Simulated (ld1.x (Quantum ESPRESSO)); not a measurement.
**How hard is this H (Z = 1) PAW potential?**

- Element: hydrogen
- Generator: ld1.x (Quantum ESPRESSO) 7.5
- Type: PAW
- Functional: PBEsol
- Relativity: non-relativistic
- Frozen core: none
- Valence charge: 1
- Reference configuration: 1s1
- Partial waves: 1s (bound): rcut 0.90, rcutus 1.15 bohr; 1s channel at 2.15 Ry: rcut 0.90, rcutus 1.15 bohr; 2p channel at 0.15 Ry: rcut 0.95, rcutus 1.10 bohr; 2p channel at 2 Ry: rcut 0.95, rcutus 1.10 bohr
- Local potential: all-electron potential smoothed inside 1.05 bohr (lloc = -1)
- Core correction: none
- Augmentation charge: BESSEL, radius 0.90 bohr

The pseudo-atom Hamiltonian at the reference potential is diagonalised in spherical Bessel functions j_l(qr) that vanish at 20 bohr, with q² up to the cutoff. All-electron valence levels (Ry): 1s -0.4654.

How do the lowest levels (Ry) of each channel move with the cutoff, and are there ghosts?

```json
{"cutoff (Ry)": "8", "s #1": "-0.4301", "p #1": "0.0306", "p #2": "0.1024", "d #1": "0.0772", "d #2": "0.1852", "f #1": "0.1193", "f #2": "0.2590", "Σ f·Δε (mRy)": "35.3"}
{"cutoff (Ry)": "12", "s #1": "-0.4505", "p #1": "0.0306", "p #2": "0.1023", "d #1": "0.0772", "d #2": "0.1852", "f #1": "0.1193", "f #2": "0.2590", "Σ f·Δε (mRy)": "14.8"}
{"cutoff (Ry)": "18", "s #1": "-0.4613", "p #1": "0.0306", "p #2": "0.1023", "d #1": "0.0772", "d #2": "0.1852", "f #1": "0.1193", "f #2": "0.2590", "Σ f·Δε (mRy)": "4.1"}
{"cutoff (Ry)": "21", "s #1": "-0.4631", "p #1": "0.0305", "p #2": "0.1023", "d #1": "0.0772", "d #2": "0.1852", "f #1": "0.1193", "f #2": "0.2590", "Σ f·Δε (mRy)": "2.3"}
{"cutoff (Ry)": "30", "s #1": "-0.4650", "p #1": "0.0305", "p #2": "0.1023", "d #1": "0.0772", "d #2": "0.1852", "f #1": "0.1193", "f #2": "0.2590", "Σ f·Δε (mRy)": "0.4"}
{"cutoff (Ry)": "40", "s #1": "-0.4654", "p #1": "0.0305", "p #2": "0.1023", "d #1": "0.0772", "d #2": "0.1852", "f #1": "0.1193", "f #2": "0.2590", "Σ f·Δε (mRy)": "0.0"}
{"cutoff (Ry)": "400", "s #1": "-0.4654", "p #1": "0.0305", "p #2": "0.1023", "d #1": "0.0772", "d #2": "0.1852", "f #1": "0.1193", "f #2": "0.2590", "Σ f·Δε (mRy)": "0.0"}
```

Result: no extra level below or beside the all-electron valence levels (s, p, d, f tested); 10 mRy is reached at 15 Ry and 1 mRy at 30 Ry.

Cost: the calculation behind this took 0.59 s on one thread (processor not recorded).
